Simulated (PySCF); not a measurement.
Order these species by their calculated properties.

Each SMILES stands for a single optimised conformer of the isolated species, non-relativistic unless stated. Electronic properties by PySCF.

Dipoles, sizes and rotational constants follow the conformer. The torsions of the flexible species, by atom-mapped SMILES:
- `[CH3:1][O:2][SiH:3]([O:4][CH3:5])[S:6][SiH3:7]`: C1–O2–Si3–O4 57°, O2–Si3–O4–C5 -171°, O2–Si3–S6–Si7 -48°
- `[CH3:1][O:2][SiH2:3][Si@H:4]([OH:5])[S:6][CH3:7]`: C1–O2–Si3–Si4 177°, O2–Si3–Si4–O5 180°, Si3–Si4–S6–C7 -64°, H–O5–Si4–Si3 -160°
- `[CH3:1][S:2][CH2:3][O:4][SiH2:5][O:6][SiH3:7]`: C1–S2–C3–O4 -65°, S2–C3–O4–Si5 -50°, C3–O4–Si5–O6 -175°, O4–Si5–O6–Si7 67°
- `[CH3:1][O:2][CH2:3][S:4][SiH2:5][O:6][SiH3:7]`: C1–O2–C3–S4 173°, O2–C3–S4–Si5 -39°, C3–S4–Si5–O6 -49°
- `[CH2:1]=[C:2]([CH3:3])[P@H:4]([CH3:5])=[S:6]`: C1–C2–P4–C5 109°
- `[CH3:1][CH2:2][C@@H:3]1[CH2:4][P@@H:5]1=[S:6]`: C1–C2–C3–C4 161°
- `[Cl:1][CH2:2][CH:3]=[C:4]1[CH:5]=[CH:6][CH:7]=[CH:8]1`: Cl1–C2–C3–C4 117°

The conformers of `CCO[SiH2]S[SiH2]O` aren't listed.

Problem. Rank by dipole moment, highest first (CAM-B3LYP/def2-SVPD at GFN2-xTB geometries).
A. `CO[SiH](OC)S[SiH3]`
B. `COCS[SiH2]O[SiH3]`
C. `CSCO[SiH2]O[SiH3]`
D. `C=C(C)[P@H](C)=S`
E. `CO[SiH2][Si@H](O)SC`

Solution. D (4.85 D), B (2.71 D), E (1.74 D), C (0.85 D), A (0.48 D).

Problem. By how much do the two ends of that ranking differ?

Solution. By 4.37 D, between `C=C(C)[P@H](C)=S` and `CO[SiH](OC)S[SiH3]`.

Problem. Rank by lowest singlet excitation, highest first (TDDFT CAM-B3LYP/def2-SVPD at GFN2-xTB geometries).
A. `CO[SiH2][Si@H](O)SC`
B. `C=C(C)[P@H](C)=S`
C. `CCO[SiH2]S[SiH2]O`
D. `COCS[SiH2]O[SiH3]`
E. `C[P@]1(=O)C=CC=C1[SiH3]`

Solution. C (6.28 eV), D (5.76 eV), B (5.18 eV), A (4.77 eV), E (4.09 eV).

Problem. Give the two extremes of that set as wavelengths.

Solution. `C[P@]1(=O)C=CC=C1[SiH3]`: 303 nm; `CCO[SiH2]S[SiH2]O`: 197 nm.

Problem. Rank by static isotropic polarisability, highest first (CAM-B3LYP/def2-SVPD at GFN2-xTB geometries).
A. `CCO[SiH2]S[SiH2]O`
B. `O([SiH2]O[SiH3])CSC`
C. `S1CCPCC1`
D. `[SiH2]([Si@H](O)SC)OC`
E. `CC[C@@H]1C[P@@H]1=S`

Solution. D (106.7 au), A (103.3 au), B (101.3 au), E (93.2 au), C (89.3 au).

Problem. Give the two extremes of that set as polarisability volumes in Å³.

Solution. `C1CSCCP1`: 13.24 Å³; `CO[SiH2][Si@H](O)SC`: 15.81 Å³.

Problem. Rank by electronic spatial extent ⟨r²⟩ about the centre of nuclear charge, highest first (CAM-B3LYP/def2-SVPD at GFN2-xTB geometries).
A. `C[P@]1(=O)C=CC=C1[SiH3]`
B. `[C@@H]1(CC)C[P@@H]1=S`
C. `[SiH3]O[SiH2]OCSC`
D. `COCS[SiH2]O[SiH3]`
E. `CO[SiH2][Si@H](O)SC`
F. `CO[SiH](OC)S[SiH3]`

Solution. C (2063 bohr²), E (1690 bohr²), F (1591 bohr²), D (1514 bohr²), A (1315 bohr²), B (990 bohr²).

Problem. By how much do the two ends of that ranking differ?

Solution. By 1073 bohr², between `CSCO[SiH2]O[SiH3]` and `CC[C@@H]1C[P@@H]1=S`.

Problem. Rank by HOMO energy, highest first (CAM-B3LYP/def2-SVPD at GFN2-xTB geometries).
A. `CCO[SiH2]S[SiH2]O`
B. `C1CSCCP1`
C. `O(C)CS[SiH2]O[SiH3]`
D. `CO[SiH2][Si@H](O)SC`

Solution. B (-7.69 eV), D (-7.88 eV), C (-8.24 eV), A (-8.70 eV).

Problem. Rank by HOMO–LUMO gap, highest first (CAM-B3LYP/def2-SVPD at GFN2-xTB geometries).
A. `CO[SiH2][Si@H](O)SC`
B. `CSCO[SiH2]O[SiH3]`
C. `CCO[SiH2]S[SiH2]O`
D. `C[P@]1(=O)C=CC=C1[SiH3]`
E. `C(=C)(C)[P@H](C)=S`
F. `ClCC=C1C=CC=C1`
G. `CC[C@@H]1C[P@@H]1=S`

Solution. C (9.43 eV), B (8.99 eV), G (8.55 eV), E (8.15 eV), A (8.00 eV), D (7.37 eV), F (6.68 eV).

Timing: 10 timed runs behind this (TDDFT CAM-B3LYP/def2-SVPD; inputs of 15 to 17 atoms) took 37 s to 3.4 min of wall time each (median 2.4 min), on one thread of various Arm Neoverse and Intel Xeon processors (where recorded). Some hosts were shared with other jobs, which can slow a run.
